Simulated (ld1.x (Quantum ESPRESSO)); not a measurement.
**manganese PAW: all-electron and pseudo phase curves**

Mn, PAW, made with ld1.x (Quantum ESPRESSO) 7.5 (PBE, scalar-relativistic). Core [Ne], reference 3s2 3p6 3d5 4s2 4p0. Waves: 3s (bound): rcut 1.15, rcutus 1.60 bohr; 4s (bound): rcut 1.15, rcutus 1.60 bohr; 3p (bound): rcut 1.25, rcutus 1.30 bohr; 4p (bound, empty): rcut 1.25, rcutus 1.30 bohr; 3d (bound): rcut 1.00, rcutus 1.25 bohr; 3d channel at 1.15 Ry: rcut 1.00, rcutus 1.25 bohr. Local part: all-electron potential smoothed inside 1.15 bohr (lloc = -2). Core correction: Bessel-smoothed model core inside 1.10 bohr. Augmentation charge: PSQ, radius 1.15 bohr.

The phase is arctan(r·u′/u) with u = r·R(r), unwrapped; energies in Ry, scanned from -8 to 5 Ry. A pole is an energy at which the radial function vanishes at the test radius. The pseudo phase is shifted by a multiple of π to meet the all-electron one at the reference energy, and phase errors are pseudo minus all-electron; the curves can meet again beyond the range given. Levels narrower than the energy grid can be missing from the lists of poles.

```tsv
channel	radius (bohr)	reference energy (Ry)	poles, all-electron	poles, pseudo	unbroken range about the reference energy with phases within 0.05 rad	phase error 1 Ry above the reference energy (rad)
s	1.75	-0.38	-6.04	-6.04	the whole range	-0.000
p	1.75	-0.10	-3.60	-3.60	the whole range	-0.000
d	1.75	-0.50	0.32	0.32	the whole range	+0.000
```

Phases in the p channel:

```csv
E (Ry),all-electron,pseudo
-8.00,1.337,1.337
-7.52,1.324,1.324
-7.04,1.309,1.309
-6.56,1.289,1.288
-6.08,1.260,1.260
-5.60,1.215,1.215
-5.12,1.126,1.126
-4.64,0.836,0.836
-4.16,-0.909,-0.909
-3.68,-1.537,-1.537
-3.20,-1.671,-1.671
-2.72,-1.736,-1.736
-2.24,-1.780,-1.780
-1.76,-1.817,-1.817
-1.28,-1.854,-1.854
-0.80,-1.893,-1.893
-0.32,-1.938,-1.938
0.16,-1.994,-1.994
0.64,-2.067,-2.067
1.12,-2.167,-2.167
1.60,-2.315,-2.315
2.08,-2.544,-2.545
2.56,-2.898,-2.901
3.04,-3.356,-3.361
3.52,-3.771,-3.776
4.00,-4.055,-4.059
4.48,-4.236,-4.239
4.96,-4.354,-4.358
```

Time and hardware: the calculation behind this took 0.89 s of wall time on one thread (processor not recorded).
